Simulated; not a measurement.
Caution, from a PySCF single point (TPSSh-D3(BJ)/def2-TZVPD) at this geometry: the highest occupied level lies above zero, so the state may not be bound. Another site gives an ion 0.26 eV lower (`C=[C-]c1ccccc1`) at the level frozen-core CCSD(T)/aug-cc-pVDZ // B3LYP-D3(BJ)/def2-SVPD (unnamed code).

Species: C₈H₇, SMILES `[CH-]=Cc1ccccc1` (not the most acidic site; C–C–C–C torsion 0°) (charge -1, multiplicity 1).

**Question.** Give a relaxed geometry from B3LYP-D3(BJ)/def2-SVPD in the unnamed code.

**Answer.** This is not unique; one that fits is the end point of this relaxation, one of several conformers (outside a Z-matrix the atoms follow the SMILES, hydrogens last).
Cartesian coordinates (Å) in one orientation:
```xyz
15

C     -3.011    -0.101     1.155
C     -2.070     0.602     0.460
C     -0.676     0.256     0.121
C     -0.053    -0.959     0.503
C      1.265    -1.249     0.163
C      2.038    -0.341    -0.578
C      1.448     0.867    -0.968
C      0.127     1.154    -0.626
H     -2.573    -1.079     1.480
H     -2.335     1.601     0.059
H     -0.643    -1.674     1.079
H      1.703    -2.200     0.480
H      3.072    -0.572    -0.843
H      2.027     1.593    -1.547
H     -0.320     2.102    -0.939
```
